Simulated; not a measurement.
`C[Si](Cl)(Cl)[GeH3]` → `C[SiH](Cl)Cl` + `[GeH2]`  (germylene loss)

Program: an electronic-structure code. Geometries: PBE0-D4/def2-TZVP. ΔE: electronic, gas phase. CBS: MP2 limit from def2 TZ/QZ plus the TZ coupled-cluster correction, frozen cores. Functionals use def2-TZVPP. For Ge outer-core shells are correlated without core-valence functions, which leaves a few kJ/mol of doubt a bond. Scalar relativity is left out up to krypton.

| level | ΔE (kcal/mol) | difference from CCSD(T)/CBS |
| --- | --- | --- |
| BLYP-D4 | 38.9 | -5.4 |
| r2SCANh-D4 | 48.0 | 3.7 |
| CAM-B3LYP-D4 | 42.6 | -1.7 |
| PBE-QIDH | 48.4 | 4.1 |
| PBE0 | 45.0 | 0.7 |
| CAM-B3LYP | 40.1 | -4.2 |
| HF/def2-SVP | 34.9 | -9.4 |
| MP2/def2-SVP | 45.6 | 1.3 |
| CCSD/def2-TZVPP | 43.0 | -1.3 |
| CCSD/CBS(def2) | 42.6 | -1.7 |
| CCSD(T)/CBS | 44.3 | 0 |

Largest T1 diagnostic among the species: 0.012.

At CCSD(T), def2-SVP lies −2.9 kcal/mol from the extrapolated value and def2-TZVPP +0.4 kcal/mol. The D4 term adds +4.2 kcal/mol with B3LYP and +2.3 kcal/mol with PBE0; it sums over pairs of atoms, weighted by their polarisabilities, and B3LYP, whose exchange is more repulsive, gets the larger term. From BLYP to BHLYP (50 % exact exchange), in def2-TZVPP and without D4, ΔE moves by +4.9 kcal/mol.

CCSD(T)/CBS has its own doubt, a few kJ/mol and more with outer-core shells, so smaller differences from it don't rank the levels.

B3LYP here is the variant with VWN-RPA as its local correlation; programs differ in this.

Wall-clock times of runs on species here (3 to 11 atoms): BLYP-D4/def2-TZVPP single point (3 runs), 0.45 to 3.3 s each; CAM-B3LYP-D4/def2-TZVPP single point (3 runs), 0.7 to 7.5 s each; r2SCANh-D4/def2-TZVPP single point (3 runs), 1.1 to 9.5 s each; PBE0-D4/def2-TZVP vibrational analysis (3 runs), 3 s to 4.3 min each. They ran on 2 to 4 threads of Arm Neoverse V2 (where recorded). Some hosts were shared, and the program was a development build.
